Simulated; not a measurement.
The radon ion Rn78+, configuration [He] 2s2 2p4.

Method: scalar-relativistic Kohn-Sham, exchange-only LDA, spin-polarised, spherical densities, point nucleus; open shells are filled with parallel spins first (spin-orbit coupling, left out, can overturn this in heavy ions); computed with a radial shooting solver on a logarithmic mesh with Libxc functionals.

Energy parts (hartree):
part                   energy
total             -13815.4533
kinetic            16838.4568
electron-nucleus  -31196.7087
Hartree              667.9945
exchange            -125.1959

Orbitals (lengths in bohr, moments of r in powers of bohr; r(90%) holds 90 % of the orbital's charge):
orbital,occ.,eigenvalue (hartree),r(90%),<r>
1s up,1,-3941.479,0.0276,0.01502
1s down,1,-3939.838,0.0276,0.01501
2s up,1,-950.1154,0.0960,0.06185
2s down,1,-947.6953,0.0961,0.06191
2p up,3,-853.2068,0.0915,0.05630
2p down,1,-850.4430,0.0917,0.05637

The highest occupied level is 2p down at -23142 eV. Spin moment in Bohr magnetons: 2.

Run time: the run behind this took 0.08 s on one thread (processor not recorded).
